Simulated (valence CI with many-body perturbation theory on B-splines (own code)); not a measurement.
Values are calculated unless marked as measured or tabulated.
# Energy levels of Ac25+

Level of theory: valence CI with perturbative core correlation (CI+MBPT): four valence electrons over a frozen Dirac-Fock core [Kr] 4d10 4f14, a basis of 11 s, 11 p, 10 d, 8 f, 5 g, 2 h functions for each j, with the one-electron correlation potential Σ1, the two-electron term Σ2, the three-electron term Σ3, Breit, model QED; selected CI, second order for the rest, scaled by the run's own slope (own B-spline code, finite nucleus).

No measured levels were compared; by estimate levels hold to about 250 cm⁻¹ or 0.2 % of their energy and the worst to 1 %, as in measured heavy ions of charge 2 to 7. The list stops below the first excitations out of the core.

Levels 1 to 7 of 7, with energies above the lowest level, (5s^2 5p1/2^2) J=0. "Leading %" is the weight of the configuration and term that name the level; weights of strongly mixed levels are sums over their largest components and can fall short. In the jj column 3d3/2^4 stands for four electrons in 3d with j = 3/2.

| No. | Configuration | Term | J | E (cm⁻¹) | Leading % | g | Leading jj |
| --- | --- | --- | --- | --- | --- | --- | --- |
| 1 | 5s²5p² | ³P | 0 | 0 | 70 |  | 5s^2 5p1/2^2 (99 %) |
| 2 | 5s²5p² | ³P | 1 | 418700 | 99 | 1.499 | 5s^2 5p1/2 5p3/2 (99 %) |
| 3 | 5s²5p² | ¹D | 2 | 438270 | 63 | 1.180 | 5s^2 5p1/2 5p3/2 (99 %) |
| 4 | 5s²5p² | ³P | 2 | 872390 | 63 | 1.317 | 5s^2 5p3/2^2 (99 %) |
| 5 | 5s5p³ | ³P° | 2 | 899360 | 45 | 1.569 | 5s 5p1/2^2 5p3/2 (97 %) |
| 6 | 5s²5p² | ¹S | 0 | 914990 | 70 |  | 5s^2 5p3/2^2 (99 %) |
| 7 | 5s5p³ | ³D° | 1 | 963610 | 36 | 1.074 | 5s 5p1/2^2 5p3/2 (95 %) |

The ionisation energy to 5s²5p ²P°1/2 of the next ion comes out as 767.83 eV (NIST: 780 ± 40 eV (theoretical)). All 7 levels together are meant to be complete up to 1006400 cm⁻¹.

Time and hardware: a run of the calculation behind this took 1.8 min of wall time on one thread of Arm Neoverse V1. The host was shared with other jobs, which can slow a run.
